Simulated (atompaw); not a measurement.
Au PAW (atompaw): all-electron and pseudo phase curves

| Item | Value |
| --- | --- |
| Element | gold |
| Generator | atompaw 4.2.0.5 |
| Type | PAW |
| Functional | LDA (PW92) |
| Relativity | scalar-relativistic |
| Frozen core | [Kr] 4d10 4f14 |
| Valence charge | 19 |
| Reference configuration | 5s2 5p6 5d9 6s0 6p0 (charge +2) |
| Partial waves | 5s (bound): rc 1.35 bohr; 6s (bound, empty): rc 2.05 bohr; 5p (bound): rc 2.00 bohr; 6p (bound, empty): rc 2.05 bohr; 5d (bound): rc 2.05 bohr; 5d channel at 2.05 Ry: rc 1.55 bohr |
| Local potential | troulliermartins scheme with l = 3 at 0 Ry, radius 1.50 bohr |
| Core correction | smooth core density matched at 1.65 bohr |
| Augmentation charge | sinc compensation charge, radius 1.55 bohr; PAW radius 2.05 bohr; waves and projectors: custom polynom gramschmidtortho |

The phase is arctan(r·u′/u) with u = r·R(r), unwrapped; energies in Ry, scanned from -12 to 5 Ry. A pole is an energy at which the radial function vanishes at the test radius. The pseudo phase is shifted by a multiple of π to meet the all-electron one at the reference energy, and phase errors are pseudo minus all-electron; the curves can meet again beyond the range given. Levels narrower than the energy grid can be missing from the lists of poles. n/a: not evaluated, since a narrow level or a reset projector energy made the automatic matching unsafe.

| channel | radius (bohr) | reference energy (Ry) | poles, all-electron | poles, pseudo | unbroken range about the reference energy with phases within 0.05 rad | phase error 1 Ry above the reference energy (rad) |
| --- | --- | --- | --- | --- | --- | --- |
| s | 2.06 | -1.70 | -9.52, 3.22 | -9.52, 1.66 | below 0.9 | -0.015 |
| p | 2.06 | -1.09 | -5.77 | -5.77, 4.79 | below 4.8 | -0.006 |
| d | 2.06 | -2.03 | -1.05 | -1.06 | n/a | n/a |

Phases in the d channel:

```csv
E (Ry),all-electron,pseudo
-12.00,1.419,1.419
-11.52,1.415,1.415
-11.04,1.411,1.411
-10.56,1.407,1.406
-10.08,1.402,1.401
-9.60,1.397,1.396
-9.12,1.391,1.390
-8.64,1.384,1.383
-8.16,1.377,1.376
-7.68,1.369,1.367
-7.20,1.359,1.358
-6.72,1.348,1.346
-6.24,1.334,1.333
-5.76,1.318,1.316
-5.28,1.297,1.295
-4.80,1.270,1.267
-4.32,1.231,1.228
-3.84,1.170,1.166
-3.36,1.059,1.054
-2.88,0.784,0.777
-2.40,-0.187,-0.192
-1.92,-1.182,-1.182
-1.44,-1.467,-1.469
-0.96,-1.588,-1.592
-0.48,-1.661,-1.667
0.00,-1.716,-1.726
0.48,-1.766,-1.794
0.96,-1.819,-4.944
1.44,-1.880,-5.019
1.92,-1.960,-5.102
2.40,-2.079,-5.219
2.88,-2.273,-5.405
3.36,-2.632,-5.731
3.84,-3.230,-6.268
4.32,-3.805,-6.832
4.80,-4.137,-7.190
```

Time and hardware: the atompaw run behind this took 16 s (wall time) on one thread (processor not recorded).
